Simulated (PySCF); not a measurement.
Isomers C5H10FNSi2:

A. SMILES N#C/C([SiH2][C@H](C)[SiH3])=C/F
B. `C1C[C@@](C#N)(F)[SiH2][SiH2]C1`
C. SMILES N#CC1(F)[SiH2]CCC[SiH2]1

Spectrum 1. ¹H NMR (500 MHz, computed): δ 4.32 (m, 1H), 4.18 (m, 1H), 4.15 (m, 1H), 3.99 (m, 1H), 2.75 (m, 1H), 2.08 (m, 1H), 1.98 (m, 1H), 1.58 (m, 1H), 1.45 (m, 1H), 0.70 (m, 1H). ¹³C{¹H} NMR (computed): δ 124.9 (C), 81.2 (C), 42.4 (CH2), 22.2 (CH2), 10.3 (CH2).

Spectrum 2. ¹H NMR (500 MHz, computed): δ 7.78 (m, 1H), 4.65 (m, 1H), 4.49 (m, 1H), 3.90 (d, 3H), 1.35 (d, 3H), 0.66 (m, 1H). ¹³C{¹H} NMR (computed): δ 180.8 (CH), 120.0 (C), 98.1 (C), 13.9 (CH3), 0.1 (CH).

Spectrum 3. ¹H NMR (500 MHz, computed): δ 4.65 (m, 2H), 4.41 (m, 2H), 2.41 (m, 1H), 1.48 (m, 1H), 1.15 (m, 2H), 0.95 (m, 2H). ¹³C{¹H} NMR (computed): δ 123.7 (C), 75.2 (C), 25.1 (CH2), 13.5 (CH2).

How the numbers were obtained: geometry: GFN2-xTB, σ from GIAO-PBE0/pcSseg-1, in PySCF 2.14 (relativity neglected, gas phase, one conformer, one averaged value for each set of equivalent atoms).

Referencing at the same level of theory: TMS for ¹H (31.72 ppm) and ¹³C (186.93 ppm). Splittings of carbon signals by F and P are missing where no couplings were computed. Where no couplings were computed, multiplicities follow the n + 1 count of equivalent neighbours, and m marks all less simple cases (inequivalent or close neighbours, rings, F or P nearby). Shifts are as computed. Against solution values, carbons near 30 ppm lie about +3 ppm off and those near 130 ppm about +5 ppm. Of 1211 compounds with measured shifts, 218 miss one by over three times the rms of a fit or turn the order of signals round; such compounds aren't used in these exercises.

Which spectrum belongs to which compound?

Answers

1–B, 2–A, 3–C.

- Spectrum 1 (B): 5 ¹³C signals; δC 124.9 is a nitrile carbon; δC 81.2 is a fully substituted sp3 carbon bonded to F and Si, α to a nitrile.
- Spectrum 2 (A): 5 ¹³C signals; δC 120.0 is a nitrile carbon; δC 13.9 is a methyl carbon.
- Spectrum 3 (C): 4 ¹³C signals; δC 123.7 is a nitrile carbon; δC 75.2 is a fully substituted sp3 carbon bonded to F and 2 Si, α to a nitrile.

Time and hardware: 3 timed runs behind this (PBE0/pcSseg-1 NMR shielding; inputs of 19 atoms) took 28 s to 2.3 min of wall time each, on one thread of AMD EPYC 9R45 or Intel Xeon at 2.5 GHz. The hosts were shared with other jobs.
